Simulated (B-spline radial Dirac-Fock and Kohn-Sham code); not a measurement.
## Scattering functions of Am³⁺

System: the Am³⁺ ion, [Rn] 5f5 7p1 (an excited configuration).

Level of theory: Dirac-Fock densities; an atomic code on a B-spline grid. f₀ is the Fourier transform of the spherical electron density, S the Waller-Hartree incoherent function, and s = sin θ/λ.

```
s (Å⁻¹)      f₀       S
      0  92.000   0.000
   0.05  90.882   1.342
    0.1  87.993   4.078
   0.15  84.160   7.030
    0.2  79.907  10.008
   0.25  75.511  12.866
    0.3  71.203  15.583
   0.35  67.164  18.168
    0.4  63.480  20.593
   0.45  60.158  22.839
    0.5  57.154  24.924
    0.6  51.895  28.766
    0.7  47.379  32.344
    0.8  43.438  35.694
    0.9  39.986  38.808
      1  36.950  41.684
    1.1  34.253  44.311
    1.2  31.828  46.674
    1.4  27.586  50.671
    1.6  23.997  53.970
    1.8  21.019  56.874
      2  18.643  59.535
    2.5  14.862  65.408
      3  12.735  70.171
    3.5  11.010  73.784
      4   9.377  76.486
      5   6.799  80.293
      6   5.387  82.931
```

f₀ starts at the number of electrons, 92, and has fallen to half at s ≈ 0.73 Å⁻¹. The sum of ⟨r²⟩ over the electrons is 63.28 bohr².

Values without a named source are computed, but for edge energies of neutral atoms, which are taken from tables.
